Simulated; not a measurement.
Two members of one family (Series AgX(CO)), computed with an electronic-structure code in the gas phase; def2 core potentials for Ag, no spin–orbit coupling. The two geometries come from different levels. Binding counts from free atoms in the multiplicity of their measured ground term, without zero-point energy. Names give formal oxidation states. A dash marks a value that wasn't run or was left out as unsound. The structures are stationary points that may keep the symmetry of their start.

First: Ag(CO)(CN) (singlet, charge 0, PBE0-D4/def2-SVP geometry).

Cartesian coordinates in Å:
```
Ag -0.001 0.001 0.004
C -1.757 0.391 0.959
O -2.727 0.607 1.484
C 1.742 -0.388 -0.949
N 2.743 -0.612 -1.498
```

```json
{"level": "PBE-D4/def2-TZVP", "HOMO (eV)": "-7.06", "LUMO (eV)": "-4.01", "gap (eV)": "3.05", "vertical IE (eV)": "10.27", "vertical triplet (eV)": "4.17", "binding per atom (eV)": "5.06"}
{"level": "r2SCAN-D4/def2-TZVP", "HOMO (eV)": "-7.32", "LUMO (eV)": "-3.85", "gap (eV)": "3.47", "vertical IE (eV)": "10.37", "vertical triplet (eV)": "4.23", "binding per atom (eV)": "4.78"}
{"level": "B3LYP-D4/def2-TZVP", "HOMO (eV)": "-8.25", "LUMO (eV)": "-3.30", "gap (eV)": "4.94", "vertical IE (eV)": "–", "vertical triplet (eV)": "–", "binding per atom (eV)": "4.73"}
{"level": "PBE0-D4/def2-SVP", "HOMO (eV)": "-8.27", "LUMO (eV)": "-2.99", "gap (eV)": "5.28", "vertical IE (eV)": "–", "vertical triplet (eV)": "–", "binding per atom (eV)": "4.79"}
{"level": "PBE0-D4/def2-TZVP", "HOMO (eV)": "-8.40", "LUMO (eV)": "-3.03", "gap (eV)": "5.37", "vertical IE (eV)": "10.56", "vertical triplet (eV)": "4.48", "binding per atom (eV)": "4.76"}
```

Metal–donor distances: 2 × C 2.02 to 2.04 Å.

Second: Ag(CO)(SH) (singlet, charge 0, B3LYP-D4/def2-TZVP geometry).

```xyz
5

Ag   -0.1734   -0.0672   -0.1818
C     0.4568   -1.7517    0.7716
O     0.8139   -2.6739    1.3056
S    -0.9267    1.8161   -1.3000
H    -0.1707    2.6767   -0.5954
```

**Question.** What does the change do? Estimate second minus first.

**Answer.** 
| level | Δ HOMO (eV) | Δ LUMO (eV) | Δ gap (eV) | Δ vertical IE (eV) | Δ vertical triplet (eV) | Δ binding per atom (eV) |
| --- | --- | --- | --- | --- | --- | --- |
| PBE-D4/def2-TZVP | 1.72 | 0.62 | -1.10 | -1.78 | -0.67 | -1.19 |
| r2SCAN-D4/def2-TZVP | 1.81 | 0.60 | -1.21 | -1.94 | -0.75 | -1.04 |
| B3LYP-D4/def2-TZVP | 2.18 | 0.57 | -1.60 | – | – | -1.09 |
| PBE0-D4/def2-SVP | 2.17 | 0.55 | -1.62 | – | – | -1.11 |
| PBE0-D4/def2-TZVP | 2.15 | 0.54 | -1.61 | -2.21 | -0.95 | -1.09 |

Metal–donor distances: 1 × C 2.04 Å, 1 × S 2.32 Å.

Wall time of the runs with 5 atoms in the input: PBE0-D4/def2-SVP single point (2 runs), 0.75 to 0.8 s each on 2 to 4 threads; B3LYP-D4/def2-TZVP single point (2 runs), 1.3 to 1.9 s each on 2 to 4 threads; PBE-D4/def2-TZVP single point (6 runs), 0.75 to 7.5 s each on 2 to 4 threads; r2SCAN-D4/def2-TZVP single point (6 runs), 1.8 to 14 s each on 2 to 4 threads; PBE0-D4/def2-TZVP single point (6 runs), 1.1 to 10 s each on 2 to 4 threads; PBE0-D4/def2-SVP relaxation, 8.5 s on 2 threads; B3LYP-D4/def2-TZVP relaxation, 12 s on 4 threads. They ran on AMD EPYC 9R45 or Arm Neoverse V2. Launch command of the longest: `dft run in.yaml --threads 2 --pin off --events-out ev --progress --plain --max-ram 4352MiB`. This isn't a like-for-like benchmark. The hosts were shared, and the program was a development build.
